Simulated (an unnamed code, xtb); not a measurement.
**C4H11GeN: which of two isomers lies lower**

We compare a, `C/C=[N]/[GeH2][CH2]C`, a singlet, with b, `[CH3][Ge@H]([NH2])[CH]1CC1`, a singlet. Both are isolated molecules in the gas phase, relaxed with B3LYP/def2-SVP; each stands in its lowest conformer found.

**Question.** Which of the two would you expect CCSD(T)/def2-SVP + ΔMP2/def2-TZVPP electronic energies to favour?

**Answer.** Not settled: CCSD(T)/def2-SVP + ΔMP2/def2-TZVPP gives E(b) − E(a) = −10.8 kJ/mol, but this leans on the basis-set step: CCSD(T) alone gives +11.6 kJ/mol.

How the difference moves with the method:

| level | geometry | E(b) − E(a) (kJ/mol) | departure from the last row (kJ/mol) | job, with rough time for the two |
| --- | --- | --- | --- | --- |
| GFN2-xTB | GFN2-xTB | +21.3 | +32.0 | optimisation |
| HF/STO-3G | GFN2-xTB | −4.0 | +6.8 | single point, 0.42 s |
| r2SCAN-D4/def2-SVP | GFN2-xTB | −7.3 | +3.5 | single point, 4.1 s |
| B3LYP/def2-SVP | B3LYP/def2-SVP | +18.3 | +29.1 | optimisation, 51 s |
| HF/def2-SVP | B3LYP/def2-SVP | +13.9 | +24.7 | part of the CCSD(T) run |
| MP2/def2-SVP | B3LYP/def2-SVP | −3.7 | +7.1 | part of the CCSD(T) run |
| CCSD(T)/def2-SVP | B3LYP/def2-SVP | +11.6 | +22.4 | single point |
| CCSD(T)/def2-SVP + ΔMP2/def2-TZVPP | B3LYP/def2-SVP | −10.8 |  | single point, 1.8 min |

As drawn, b has 1 C–Ge, 1 C–C, 2 N–H in place of 1 C=N, 1 C–H, 1 Ge–H. Structure a has no ring, b a 3-membered ring.

GFN2-xTB, B3LYP/def2-SVP, HF/def2-SVP, CCSD(T)/def2-SVP put the two in the other order. The largest departure from CCSD(T)/def2-SVP + ΔMP2/def2-TZVPP is that of GFN2-xTB, 32.0 kJ/mol. The last row adds to CCSD(T) the change of the MP2 difference between the two basis sets, here −22.4 kJ/mol, a large step that makes the value less sure.

With thermal terms from frequencies at re-optimised GFN2-xTB minima (ideal gas, soft modes damped towards free rotors, one conformer each, 298.15 K, 1 atm): on the last row, ΔE + ΔZPE = −3.2, ΔH = −3.8, ΔG = −1.2 kJ/mol.

The correlated steps freeze 14 core orbitals; the filled d shell of Ge is correlated, in a basis made for valence electrons. Mirror images aren't counted in ΔG. Run with the unnamed code, xtb 6.7.1; the last row on 4 threads of Arm Neoverse V2 on a shared host.

Wall-clock times with 17 atoms in the input: unnamed code (10 runs), 0.2 to 46 s each. They ran on 4 threads of Arm Neoverse V2. The machines were shared, so the times are rough. The unnamed code was a development build.
